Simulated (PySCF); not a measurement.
H9N3Si3. Atoms are numbered in the order given.

```xyz
15

Si    -0.1038    -0.8890     1.5896
N      0.4503    -1.3988     0.0000
Si    -0.1038    -0.8890    -1.5896
N     -0.2858     0.8452    -1.4541
Si     0.2839     1.6597     0.0000
N     -0.2858     0.8452     1.4541
H      0.9531    -1.3681     2.5529
H     -1.4229    -1.4717     2.0381
H      1.2140    -2.0815     0.0000
H      0.9531    -1.3681    -2.5529
H     -1.4229    -1.4717    -2.0381
H     -1.0029     1.3132    -2.0146
H     -0.2723     3.0567     0.0000
H      1.7843     1.6937     0.0000
H     -1.0029     1.3132     2.0146
```
Charge 0, spin multiplicity 1.

The structure is a stationary point at PBE-D3(BJ)/def2-SVP.

Method: PySCF with B3LYP/def2-TZVP.

ESP charges are fitted to the potential on shells at 1.4 to 2.0 van der Waals radii. Atomic charges (e):

```json
[
 {"atom": "Si1", "meta-Löwdin": "0.86", "ESP fit": "[?]", "IAO": "1.03", "Löwdin": "0.14", "Mulliken": "0.46"},
 {"atom": "N2", "meta-Löwdin": "-0.81", "ESP fit": "[?]", "IAO": "-0.95", "Löwdin": "-0.21", "Mulliken": "-0.54"},
 {"atom": "Si3", "meta-Löwdin": "0.86", "ESP fit": "[?]", "IAO": "1.03", "Löwdin": "0.14", "Mulliken": "0.46"},
 {"atom": "N4", "meta-Löwdin": "-0.82", "ESP fit": "[?]", "IAO": "-0.97", "Löwdin": "-0.22", "Mulliken": "-0.51"},
 {"atom": "Si5", "meta-Löwdin": "0.84", "ESP fit": "[?]", "IAO": "1.01", "Löwdin": "0.14", "Mulliken": "0.44"},
 {"atom": "N6", "meta-Löwdin": "-0.82", "ESP fit": "[?]", "IAO": "-0.97", "Löwdin": "-0.22", "Mulliken": "-0.51"},
 {"atom": "H7", "meta-Löwdin": "-0.14", "ESP fit": "[?]", "IAO": "-0.17", "Löwdin": "-0.05", "Mulliken": "-0.08"},
 {"atom": "H8", "meta-Löwdin": "-0.14", "ESP fit": "[?]", "IAO": "-0.18", "Löwdin": "-0.05", "Mulliken": "-0.08"},
 {"atom": "H9", "meta-Löwdin": "0.24", "ESP fit": "[?]", "IAO": "0.27", "Löwdin": "0.18", "Mulliken": "0.22"},
 {"atom": "H10", "meta-Löwdin": "-0.14", "ESP fit": "[?]", "IAO": "-0.17", "Löwdin": "-0.05", "Mulliken": "-0.08"},
 {"atom": "H11", "meta-Löwdin": "-0.14", "ESP fit": "[?]", "IAO": "-0.18", "Löwdin": "-0.05", "Mulliken": "-0.08"},
 {"atom": "H12", "meta-Löwdin": "0.24", "ESP fit": "[?]", "IAO": "0.27", "Löwdin": "0.17", "Mulliken": "0.21"},
 {"atom": "H13", "meta-Löwdin": "-0.12", "ESP fit": "[?]", "IAO": "-0.15", "Löwdin": "-0.05", "Mulliken": "-0.07"},
 {"atom": "H14", "meta-Löwdin": "-0.13", "ESP fit": "[?]", "IAO": "-0.17", "Löwdin": "-0.04", "Mulliken": "-0.06"},
 {"atom": "H15", "meta-Löwdin": "0.24", "ESP fit": "[?]", "IAO": "0.27", "Löwdin": "0.17", "Mulliken": "0.21"}
]
```

Fill in the missing entries. (Estimate from the structure and the level; the computed values follow.)


- Si1, ESP fit: 0.41
- N2, ESP fit: -0.52
- Si3, ESP fit: 0.41
- N4, ESP fit: -0.59
- Si5, ESP fit: 0.38
- N6, ESP fit: -0.59
- H7, ESP fit: -0.09
- H8, ESP fit: -0.08
- H9, ESP fit: 0.31
- H10, ESP fit: -0.09
- H11, ESP fit: -0.08
- H12, ESP fit: 0.33
- H13, ESP fit: -0.08
- H14, ESP fit: -0.05
- H15, ESP fit: 0.33

Give the Mayer and Wiberg (Löwdin basis) orders of the bonds. (An estimate is asked for; the answer gives what the named calculation found.)


| bond | Mayer | Wiberg |
|---|---|---|
| Si1–N2 | 1.09 | 1.37 |
| N2–Si3 | 1.09 | 1.37 |
| Si3–N4 | 1.11 | 1.40 |
| N4–Si5 | 1.08 | 1.36 |
| Si1–N6 | 1.11 | 1.40 |
| Si5–N6 | 1.08 | 1.36 |
| Si1–H7 | 0.93 | 0.93 |
| Si1–H8 | 0.93 | 0.93 |
| N2–H9 | 0.90 | 0.89 |
| Si3–H10 | 0.93 | 0.93 |
| Si3–H11 | 0.93 | 0.93 |
| N4–H12 | 0.90 | 0.90 |
| Si5–H13 | 0.94 | 0.92 |
| Si5–H14 | 0.95 | 0.93 |
| N6–H15 | 0.90 | 0.90 |
